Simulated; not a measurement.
Ionisation ladder of erbium, from Er LIX to Er LXVIII. Each ion is in the ground configuration listed by NIST, and IE = E(next ion) - E(this ion), with E = 0 for the bare nucleus. All-electron calculation, scalar-relativistic Kohn-Sham, SCAN, spin-polarised, spherical densities, finite nucleus; open shells are filled with parallel spins first (spin-orbit coupling, left out, can overturn this in heavy ions); meta-GGA in the generalised Kohn-Sham scheme; Fermi nuclear charge, rms radius 5.2516 fm. Program: a radial shooting solver on a logarithmic mesh with Libxc functionals.

species,configuration,"IE, Delta-SCF (eV)",-e(HOMO) (eV),HOMO,"IE, NIST (eV)",kind,error (eV)
Er LIX,[Ne],13230.8,13090.1,2p,12918,theory,+312.8
Er LX,[He] 2s2 2p5,13520.1,13381.5,2p down,13217,theory,+303.1
Er LXI,[He] 2s2 2p4,13799.8,13666.3,2p down,13548,theory,+251.8
Er LXII,[He] 2s2 2p3,14218.5,14072.0,2p up,13855,theory,+363.5
Er LXIII,[He] 2s2 2p2,14517.1,14372.8,2p up,15146,theory,-628.9
Er LXIV,[He] 2s2 2p1,14806.0,14666.9,2p up,15511,theory,-705.0
Er LXV,[He] 2s2,15999.8,15903.2,2s,15971,theory,+28.8
Er LXVI,[He] 2s1,16299.8,16201.5,2s up,16274.6,theory,+25.3
Er LXVII,[He],66068,65650,1s,65848.2,theory,+219.9
Er LXVIII,1s1,67344,66921,1s up,67241.5,theory,+102.6

Reference values: NIST Atomic Spectra Database (exp. = measured, semi-emp. = semi-empirical, theory = theoretical value adopted there). The ionisation energy per charge of the ion left behind rises most, in proportion, at Er LXVII ([He]), from 246.97 to 986.09 eV. Open shells are spherical and high-spin; term and fine-structure splittings are not resolved. Spin-orbit splitting is averaged out at the scalar-relativistic level.

Cost: 10 timed runs behind this took 0.05 to 0.32 s of wall time each (median 0.07 s), on one thread (processor not recorded).
